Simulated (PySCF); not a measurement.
# Electric field gradients of RuCp(CO)2(OH), C$_{7}$H$_{6}$O$_{3}$Ru

Bonds: Ru1-C2, Ru1-C3, Ru1-C4, Ru1-C5, Ru1-C6, Ru1-C12, Ru1-C14, Ru1-O16, C2-C3, C2-C6, C3-C4, C4-C5, C5-C6, C12-O13, C14-O15. C2 carries H7; C3 carries H8; C4 carries H9; C5 carries H10; C6 carries H11; O16 carries H17.

Method: field gradients with picture change at PBE0/pcSseg-1 (x2c-TZVPall-2c with s functions decontracted on Ru), 2c X2C, spin–orbit coupling included (SNSO), no solvent, Gaussian nuclear model, PBE0-D3(BJ)/def2-SVP geometry; PySCF 2.14 with density-fitted X2C routines.

Quadrupole moments (barn): 17O -0.02558.

(1) Give Vzz, the asymmetry η and eQq/h.

(2) What do the heavy atoms' gradients become without picture change?

## Answers

(1) 
| nucleus | atoms | Vzz (au) | η | eQq/h (MHz) |
| --- | --- | --- | --- | --- |
| 17O | O13/O15 | 0.172 | 0.23 | -1.03 |
| 17O | O16 | -1.831 | 0.55 | 11.01 |

(2) 
```tsv
atoms	with picture change	without
Ru1	1.270	1.256
```

Vzz in au. Without picture change the untransformed operator acts on decoupled orbitals, whose amplitude near the nucleus is too large, though p and d parts of opposite sign can make the total fall.

Timing: the PySCF run behind this (17 atoms in its input) needed 11 min of wall time on one thread of Arm Neoverse V1, with a peak memory of 2.1 GiB. The host was shared with other jobs, which can slow a run.
